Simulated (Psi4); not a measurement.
bismuth atom (Bi), quartet (core potentials on Bi).

Here is a job for Psi4.
```
memory 2 GB

molecule {
0 4
Bi    0.00000000    0.00000000    0.00000000
}

set {
  basis def2-qzvpp
  reference uks
}

energy('cam-b3lyp')
print_variables()
```

**Question.** What does this run give for the <S^2>, dipole moment, total energy, number of basis functions?

**Answer.** 
The <S^2> is 3.752. The dipole moment comes out as 0.00 D and the total energy is -214.5859 Eh. The number of basis functions is 82.

These values belong to the state on which the SCF converged, which isn't shown to be the lowest.
